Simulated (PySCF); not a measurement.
Polarisability and C₆ of Po (polonium, neutral)

[Xe] 4f14 5d10 6s2 6p3 7s1, high-spin 5S determinant (an excited configuration). Calculation: PySCF 2.14, in aug-cc-pwCVTZ-DK3 (11s10p8d5f1g, 125 functions); the spin-free X2C one-electron Hamiltonian (Gaussian nucleus). Coupled (time-dependent) response in atomic units; α is the mean over directions.

| method | mean α (bohr³) | C₆ (like pair) | S(−4) |
| --- | --- | --- | --- |
| TPSS | 452.8 | 7897 | 203400 |

S(−4) is the Cauchy moment in α(ω) = α(0) + S(−4) ω² + …

α(iu) at TPSS:

```
u (hartree)  α(iu) (bohr³)
          0          452.8
     0.0500          220.5
      0.100          98.69
      0.200          42.68
      0.300          27.57
      0.500          15.83
      0.750          9.811
       1.00          6.872
       1.50          4.114
       2.00          2.835
       3.00          1.629
       5.00         0.7503
```

A single London oscillator, α(iu) = α/(1 + u²/ω²), gives C₆ = (3/4) ω α². Matching the computed C₆ needs ω = 4 × 7897 / (3 × 452.8²) = 0.0514 hartree.

Spin-orbit coupling, which splits the p, d and f shells strongly at this Z, is absent. Spin-orbit coupling is strong in this species (close to jj coupling), so the high-spin LS determinant is a model state, not a physical level. The outer electron is Rydberg-like, and this basis confines it to a smaller radius and binds it less than a complete one would.
